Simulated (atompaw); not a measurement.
Logarithmic derivatives: N (Z = 7), PAW (atompaw)

```json
{
  "Element": "N",
  "Generator": "atompaw 4.2.0.5",
  "Type": "PAW",
  "Functional": "PBEsol",
  "Relativity": "scalar-relativistic",
  "Frozen core": "[He]",
  "Valence charge": "5",
  "Reference configuration": "2s2 2p3",
  "Partial waves": "2s (bound): rc 0.70 bohr; 2s channel at 0.85 Ry: rc 2.40 bohr; 2p (bound): rc 2.40 bohr; 2p channel at 4.7 Ry: rc 2.26 bohr; 3d channel at 0.15 Ry: rc 2.40 bohr",
  "Local potential": "troulliermartins scheme with l = 3 at 0.5 Ry, radius 2.20 bohr",
  "Core correction": "smooth core density matched at 1.25 bohr",
  "Augmentation charge": "sinc compensation charge, radius 2.15 bohr; PAW radius 2.40 bohr; waves and projectors: custom polynom2 7 10 vanderbiltortho"
}
```

The phase is arctan(r·u′/u) with u = r·R(r), unwrapped; energies in Ry, scanned from -3 to 5 Ry. A pole is an energy at which the radial function vanishes at the test radius. The pseudo phase is shifted by a multiple of π to meet the all-electron one at the reference energy, and phase errors are pseudo minus all-electron; the curves can meet again beyond the range given. Levels narrower than the energy grid can be missing from the lists of poles. n/a: not evaluated, since a narrow level or a reset projector energy made the automatic matching unsafe.

Question: For each channel, where are the poles, and over which energies does the pseudopotential scatter like the atom?

Answer:

```csv
channel,radius (bohr),reference energy (Ry),"poles, all-electron","poles, pseudo",unbroken range about the reference energy with phases within 0.05 rad,phase error 1 Ry above the reference energy (rad)
s,2.41,-1.36,-1.07,-1.09,n/a,n/a
p,2.41,-0.52,-0.15,-0.09,-0.6 to 0.0,+0.084
d,2.41,0.15,3.69,none,below 1.0,+0.069
```

A Bessel basis up to 400 Ry misses an occupied level by 0.94 Ry, so cutoffs and ghosts were not judged.

Phases in the d channel:

| E (Ry) | all-electron | pseudo |
| --- | --- | --- |
| -3.00 | 1.355 | 1.360 |
| -2.52 | 1.340 | 1.345 |
| -2.04 | 1.321 | 1.326 |
| -1.56 | 1.298 | 1.301 |
| -1.08 | 1.266 | 1.269 |
| -0.60 | 1.223 | 1.224 |
| -0.12 | 1.157 | 1.157 |
| 0.36 | 1.045 | 1.045 |
| 0.84 | 0.817 | 0.836 |
| 1.32 | 0.237 | 0.364 |
| 1.80 | -0.712 | -0.443 |
| 2.28 | -1.193 | -0.986 |
| 2.76 | -1.393 | -1.229 |
| 3.24 | -1.502 | -1.353 |
| 3.72 | -1.575 | -1.426 |
| 4.20 | -1.636 | -1.475 |
| 4.68 | -1.695 | -1.510 |

The atompaw run behind this took 1.1 s (wall time) on one thread (processor not recorded).
